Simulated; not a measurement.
Consider the redistribution: `CC(F)[SiH2]F` + `BN[SiH](F)F` → `F[SiH2]N[SiH](F)F` + `BC(C)F`.

Computed with an electronic-structure code on PBE0-D4/def2-TZVP structures; ΔE is electronic, products minus reactants. CBS: MP2 limit from def2 TZ/QZ plus the TZ coupled-cluster correction, frozen cores. Functionals use def2-TZVPP. B3LYP here is the variant with VWN-RPA as its local correlation; programs differ in this. Each species was taken in one conformer, which may not be the lowest.

`CC(F)[SiH2]F`:

Cartesian coordinates in Å:
```
C -1.283 0.590 -0.115
C 0.184 0.623 0.243
F 0.826 1.589 -0.543
Si 1.077 -1.026 0.016
F 0.742 -1.612 -1.434
H -1.427 0.278 -1.151
H -1.730 1.578 0.018
H -1.813 -0.115 0.532
H 0.305 0.940 1.288
H 2.543 -0.850 0.120
H 0.577 -1.994 1.026
```

`BN[SiH](F)F`:

```xyz
9

B    -0.488   -1.266   -0.769
N    -0.406    0.111   -0.510
Si    0.514    0.811    0.755
F     1.600    1.799    0.159
F    -0.420    1.716    1.661
H    -1.155   -1.659   -1.680
H     0.118   -2.021   -0.064
H    -0.925    0.731   -1.118
H     1.163   -0.223    1.565
```

`F[SiH2]N[SiH](F)F`:

Z-matrix (Å, degrees):
```
Si
N 1 1.716
F 1 1.597 2 111.7
H 1 1.478 2 109.4 3 -117.5
H 1 1.477 2 108.1 3 117.9
Si 2 1.699 1 128.3 3 -96.3
H 2 1.013 1 115.6 3 80.9
F 6 1.585 2 110.8 1 123.8
F 6 1.586 2 110.9 1 -120.3
H 6 1.468 2 110.4 1 1.4
```

`BC(C)F`:

Cartesian coordinates in Å:
```
B -0.797 -0.723 0.976
C 0.455 -0.047 0.350
C 0.207 0.552 -1.026
F 1.015 0.939 1.168
H -1.228 -0.388 2.037
H -1.319 -1.608 0.362
H 1.223 -0.834 0.247
H 1.127 0.997 -1.409
H -0.557 1.331 -0.983
H -0.125 -0.220 -1.723
```

```csv
level,ΔE (kJ/mol)
B3LYP-D4,45.9
SCS-MP2/def2-QZVPP,39.9
HF/CBS(def2),30.1
CCSD/CBS(def2),39.4
```

Question: What does CCSD(T)/CBS give? (Estimate.)

Answer: the program gave: +41.8 kJ/mol. The listed levels differ from it by 4.1, -1.9, -11.7, -2.4 kJ/mol.

Largest T1 diagnostic among the species: 0.012.

In def2-TZVPP, CCSD(T) changes the Hartree–Fock value by +11.9 kJ/mol (the triples alone add +2.4 kJ/mol) and MP2 changes it by +10.6 kJ/mol. From PBE to PBE0 (25 % exact exchange), in def2-TZVPP and without D4, ΔE moves by −5.3 kJ/mol.

CCSD(T)/CBS has its own doubt, a few kJ/mol and more with outer-core shells, so smaller differences from it don't rank the levels.

Wall-clock times of runs on species here (9 to 11 atoms): PBE0-D4/def2-TZVPP single point (4 runs), 2.1 to 3.8 s each; B3LYP-D4/def2-TZVPP single point (4 runs), 3.5 to 5.5 s each; MP2/def2-QZVPP single point (4 runs), 16 to 25 s each; PBE0-D4/def2-TZVP relaxation (4 runs), 19 to 51 s each; CCSD(T)/def2-TZVPP single point (4 runs), 63 s to 4.3 min each; PBE0-D4/def2-TZVP vibrational analysis (3 runs), 99 s to 2.6 min each. They ran on 2 to 4 threads of various Arm Neoverse and Intel Xeon processors. The hosts were shared with other jobs. The program was a development build.
